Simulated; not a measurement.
Values are calculated unless marked as measured or tabulated.
The nuclear charge of the uranium ion U+ is varied continuously with 91 electrons held in [Rn] 5f3 7s2. Code: a radial shooting solver on a logarithmic mesh with Libxc functionals. Model: Dirac Kohn-Sham, PBE, spin-unpolarised, spherical densities, point nucleus; open shells fill j = l - 1/2 first. By the Hellmann-Feynman theorem dE/dZ = E(electron-nucleus)/Z, the electronic potential at the nucleus.

[
 {"Z": "91.5", "E (hartree)": "-27690.4807", "E(electron-nucleus)/Z (hartree)": "-780.712", "HOMO": "5f5/2", "e(HOMO) (eV)": "-4.986", "<r> HOMO (bohr)": "1.579"},
 {"Z": "91.6", "E (hartree)": "-27768.6274", "E(electron-nucleus)/Z (hartree)": "-782.222", "HOMO": "5f5/2", "e(HOMO) (eV)": "-6.082", "<r> HOMO (bohr)": "1.548"},
 {"Z": "91.7", "E (hartree)": "-27846.9251", "E(electron-nucleus)/Z (hartree)": "-783.734", "HOMO": "5f5/2", "e(HOMO) (eV)": "-7.215", "<r> HOMO (bohr)": "1.520"},
 {"Z": "91.8", "E (hartree)": "-27925.3742", "E(electron-nucleus)/Z (hartree)": "-785.248", "HOMO": "5f5/2", "e(HOMO) (eV)": "-8.384", "<r> HOMO (bohr)": "1.494"},
 {"Z": "91.9", "E (hartree)": "-28003.9747", "E(electron-nucleus)/Z (hartree)": "-786.763", "HOMO": "7s1/2", "e(HOMO) (eV)": "-9.204", "<r> HOMO (bohr)": "3.751"},
 {"Z": "92", "E (hartree)": "-28082.7269", "E(electron-nucleus)/Z (hartree)": "-788.281", "HOMO": "7s1/2", "e(HOMO) (eV)": "-9.892", "<r> HOMO (bohr)": "3.700"},
 {"Z": "92.1", "E (hartree)": "-28161.6310", "E(electron-nucleus)/Z (hartree)": "-789.800", "HOMO": "7s1/2", "e(HOMO) (eV)": "-10.594", "<r> HOMO (bohr)": "3.652"},
 {"Z": "92.2", "E (hartree)": "-28240.6870", "E(electron-nucleus)/Z (hartree)": "-791.322", "HOMO": "7s1/2", "e(HOMO) (eV)": "-11.310", "<r> HOMO (bohr)": "3.605"},
 {"Z": "92.3", "E (hartree)": "-28319.8953", "E(electron-nucleus)/Z (hartree)": "-792.845", "HOMO": "7s1/2", "e(HOMO) (eV)": "-12.039", "<r> HOMO (bohr)": "3.560"},
 {"Z": "92.4", "E (hartree)": "-28399.2561", "E(electron-nucleus)/Z (hartree)": "-794.371", "HOMO": "7s1/2", "e(HOMO) (eV)": "-12.781", "<r> HOMO (bohr)": "3.517"},
 {"Z": "92.5", "E (hartree)": "-28478.7696", "E(electron-nucleus)/Z (hartree)": "-795.899", "HOMO": "7s1/2", "e(HOMO) (eV)": "-13.535", "<r> HOMO (bohr)": "3.475"},
 {"Z": "92.6", "E (hartree)": "-28558.4359", "E(electron-nucleus)/Z (hartree)": "-797.429", "HOMO": "7s1/2", "e(HOMO) (eV)": "-14.302", "<r> HOMO (bohr)": "3.435"},
 {"Z": "92.7", "E (hartree)": "-28638.2554", "E(electron-nucleus)/Z (hartree)": "-798.961", "HOMO": "7s1/2", "e(HOMO) (eV)": "-15.082", "<r> HOMO (bohr)": "3.396"},
 {"Z": "92.8", "E (hartree)": "-28718.2282", "E(electron-nucleus)/Z (hartree)": "-800.496", "HOMO": "7s1/2", "e(HOMO) (eV)": "-15.873", "<r> HOMO (bohr)": "3.359"},
 {"Z": "92.9", "E (hartree)": "-28798.3547", "E(electron-nucleus)/Z (hartree)": "-802.033", "HOMO": "7s1/2", "e(HOMO) (eV)": "-16.676", "<r> HOMO (bohr)": "3.323"},
 {"Z": "93", "E (hartree)": "-28878.6349", "E(electron-nucleus)/Z (hartree)": "-803.572", "HOMO": "7s1/2", "e(HOMO) (eV)": "-17.491", "<r> HOMO (bohr)": "3.288"}
]

The central difference of E at Z = 92 is -788.281 hartree, to compare with the third column; the second derivative is -15.2 hartree.

Run times: 16 timed runs behind this needed 0.17 to 0.2 s of wall time each (median 0.18 s), on one thread (processor not recorded).
